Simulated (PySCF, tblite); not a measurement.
Task: Write Cartesian coordinates for `FC(F)=C(P(CC)C=C)F` as optimised with GFN2-xTB.

Result: 
```xyz
18
C6H8F3P angstrom
C     -0.988    2.293    0.020
C     -0.201    1.274   -0.277
P      0.079   -0.106    0.886
C     -0.511   -1.485   -0.221
C     -2.031   -1.482   -0.301
C      1.872   -0.342    0.532
F      2.300   -1.604    0.330
C      2.775    0.628    0.620
F      4.087    0.515    0.460
F      2.438    1.893    0.850
H     -1.471    2.370    0.980
H     -1.179    3.093   -0.678
H      0.288    1.202   -1.243
H     -0.070   -1.371   -1.216
H     -0.158   -2.426    0.208
H     -2.379   -2.295   -0.935
H     -2.393   -0.543   -0.716
H     -2.466   -1.606    0.689
```

Any rigid rotation of these coordinates is as good. Atoms count from 1 in this order. Of the pairs four or more bonds apart, C2···F10 is among the closest relative to their van der Waals radii: 2.94 Å, 93 % of the sum of Bondi's values. The 3 C–P bonds span 1.826 Å (C2–P3, drawn single) to 1.864 Å (P3–C4, drawn single), a spread of 0.038 Å. The 3 C–F bonds span 1.327 Å (C8–F9, drawn single) to 1.348 Å (C6–F7, drawn single), a spread of 0.021 Å. The C–C distances run from 1.322 Å (C1=C2, drawn double) to 1.522 Å (C4–C5, drawn single), a spread of 0.200 Å.

Bonds between heavy atoms (Å): C1=C2 1.322, C2–P3 1.826, P3–C4 1.864, C4–C5 1.522, P3–C6 1.843, C6–F7 1.348, C6=C8 1.328, C8–F9 1.327, C8–F10 1.329.

Structure optimised with GFN2-xTB, isolated species.

Point group: C1 (no symmetry element, even within 0.4 Å). Its GFN2-xTB frequencies are all real (lowest 21 cm⁻¹). The numbers are those of one conformer (C1–C2–P3–C4 122°, C2–P3–C4–C5 -75°, C2–P3–C6–F7 -133°). 3 starts were optimised and ended at 0.00, 0.06 and 0.26 kcal/mol (GFN2-xTB); the lowest of these is shown.

These are computed values.

Time and hardware: one of the runs behind this, the PBE0/pcSseg-1 NMR shielding run (18 atoms in its input), took 1.7 min of wall time on one thread (processor not recorded).
